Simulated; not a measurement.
`NC[SeH]` + `[CH3][Zn][F]` → `[F][Zn][CH2][SeH]` + CH₃NH₂  (formal exchange of groups at the Se–C bond)

Program: an electronic-structure code. Geometries: PBE0-D4/def2-TZVP. ΔE: electronic, gas phase. CCSD(T)/CBS is the MP2 limit (def2-TZVPP, def2-QZVPP) plus CCSD(T) − MP2 in def2-TZVPP, frozen cores. DFT in def2-TZVPP. For Se outer-core shells are correlated without core-valence functions, which leaves a few kJ/mol of doubt a bond. Scalar relativity is left out up to krypton. Each species was taken in one conformer, which may not be the lowest.

CCSD(T)/CBS gives +9.6 kJ/mol.

(1) Another level gave +10.2 kJ/mol. Which?
A. LDA (SPW92)/def2-TZVPP
B. BHLYP/def2-TZVPP
C. revPBE-D4/def2-TZVPP
D. HF/def2-TZVPP

(2) What do rigid-rotor, harmonic-oscillator terms from PBE0-D4/def2-TZVP frequencies (298.15 K, 1 bar) make of the CCSD(T)/CBS value? (Best estimate.)

Largest T1 diagnostic among the species: 0.016.

## Answers

(1) B. BHLYP 10.2, HF/def2-TZVPP 4.1, revPBE-D4 14.6, LDA (SPW92) 20.2 kJ/mol.

(2) Computed: ΔZPE = +2.2 kJ/mol, ΔH = +12.0 kJ/mol, ΔS = 7 J/(mol·K), ΔG = +10.0 kJ/mol.

Leaving LDA and LC-ωPBE aside and taking each functional with its dispersion term where it has one, the values, not all of them listed here, spread over 5.9 kJ/mol, from BHLYP-D4 to BLYP-D4. LDA lies +5.4 kJ/mol from PBE without D4. At CCSD(T), def2-SVP lies −4.9 kJ/mol from the extrapolated value and def2-TZVPP +0.1 kJ/mol. From BLYP to BHLYP (50 % exact exchange), in def2-TZVPP and without D4, ΔE moves by −4.4 kJ/mol.

CCSD(T)/CBS has its own doubt, a few kJ/mol and more with outer-core shells, so smaller differences from it don't rank the levels.

Wall-clock times of runs on species here (6 to 8 atoms): BLYP-D4/def2-TZVPP single point (4 runs), 0.65 to 2.4 s each on 2 to 4 threads; PBE0-D4/def2-TZVPP single point (4 runs), 0.75 to 3.4 s each on 2 to 4 threads; MP2/def2-QZVPP single point (2 runs), 4.9 to 23 s each on 2 threads; PBE0-D4/def2-TZVP vibrational analysis (4 runs), 15 s to 2.5 min each on 2 to 4 threads. They ran on Arm Neoverse V1 or Intel Xeon 6975P-C (where recorded). Some hosts were shared with other jobs. The program was a development build.
